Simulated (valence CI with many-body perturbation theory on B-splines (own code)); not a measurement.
**Db⁵⁶⁺: one-electron terms**

Calculated by relativistic CI+MBPT: three valence electrons over a frozen Dirac-Fock core [Kr] 4d10, a basis of 8 s, 8 p, 9 d, 9 f, 6 g, 3 h, 2 i functions for each j, with the one-electron correlation potential Σ1, the two-electron term Σ2, the three-electron term Σ3, Breit, model QED; selected CI, second order for the rest, scaled by the run's own slope (own B-spline code, finite nucleus).

The last digits are not significant, and no measured levels were compared; by estimate large intervals hold to a few tenths of a per cent, small ones and those within an open d or f shell to about a per cent. Core correlation moves these levels by up to 9700 cm⁻¹, and in measured spectra 5 to 20 % of such shifts remained as error; rates that hang on mixing are uncertain with them. Only levels of the ground parity were solved; by the run's estimate the other parity begins above the list, which can be wrong where configurations are misplaced. The start configuration was taken from a lighter ion of the sequence.

These are the spectroscopic orbitals of the CI (the correlating ones are not listed), shaped by the core and the other valence electrons. h is the expectation value of the core's Dirac-Fock operator, without the valence repulsion; Σ1 is computed up to l = 3 at one energy for each symmetry, that of its lowest orbital but kept below the first core excitation, so for empty shells it is not the orbital's own correlation shift; Breit and QED include the response of the core.

```
Orbital  h (hartree)  Σ1 (cm⁻¹)  Breit (cm⁻¹)  QED (cm⁻¹)  ⟨r⟩ (bohr)
  5s1/2      -104.31     -23003         23752       17342      0.4344
  6s1/2      -66.987      -8044         11636        8697      0.6772
  7s1/2      -46.748      -4058          6640        5091      0.9692
  5p1/2      -100.62     -22812         35818        3097      0.4364
  6p1/2      -65.026      -8349         18413        1626      0.6812
  7p1/2      -45.576      -4242         10415         956      0.9786
  5p3/2      -91.699     -15927         16141        3441      0.4817
  6p3/2      -60.373      -6678          8645        1869      0.7353
  7p3/2      -42.829      -3563          5982        1120       1.043
  5d3/2      -86.198     -17451         13997        -674      0.4803
  6d3/2      -57.386      -7383          7714        -349      0.7417
  7d3/2      -41.028      -3969          4658        -204       1.057
  5d5/2      -84.506     -16109          9334        34.2      0.4912
  6d5/2      -56.476      -6881          5077        37.4      0.7545
  7d5/2      -40.479      -3710          3129        28.8       1.072
  4f5/2      -129.62     -34058         12077       -2574      0.2437
  5f5/2       -78.25     -17709          5601        -883      0.4759
  4f7/2      -128.39     -32405          4587       -1666      0.2475
  5f7/2      -77.735     -16926          2445        -531      0.4799
  5g7/2      -72.287                      291        -397      0.4460
  5g9/2      -72.119                     -925        -251      0.4480
```

Among the shells of the start configuration 4f3, Σ1 is largest in size for 4f5/2, where it is 0.12 % of h.

Lowest root of each symmetry, sizes in configuration state functions:

| J | Parity | Roots | Reference | Variational | Second order | Change by selected CI (cm⁻¹) | Change by second order (cm⁻¹) |
| --- | --- | --- | --- | --- | --- | --- | --- |
| 1/2 | odd | 2 | 26 | 3418 | 1324 | -5270 | -1 |
| 3/2 | odd | 6 | 49 | 6838 | 1922 | -4818 | -1 |
| 5/2 | odd | 7 | 62 | 9041 | 8110 | -5715 | -1 |
| 7/2 | odd | 7 | 64 | 9776 | 14763 | -3943 | -2 |
| 9/2 | odd | 7 | 55 | 9569 | 2658 | -3074 | -1 |
| 11/2 | odd | 5 | 42 | 8125 | 2584 | -2580 | -1 |
| 13/2 | odd | 3 | 26 | 6308 | 2225 | -3248 | -2 |
| 15/2 | odd | 3 | 16 | 4895 | 1341 | -3428 | -1 |
| 17/2 | odd | 1 | 6 | 2887 | 1271 | -3638 | -1 |

Timing: the run behind this took 75 s (wall time) on one thread of Intel Xeon at 2.3 GHz. The host was shared, so the time is rough.
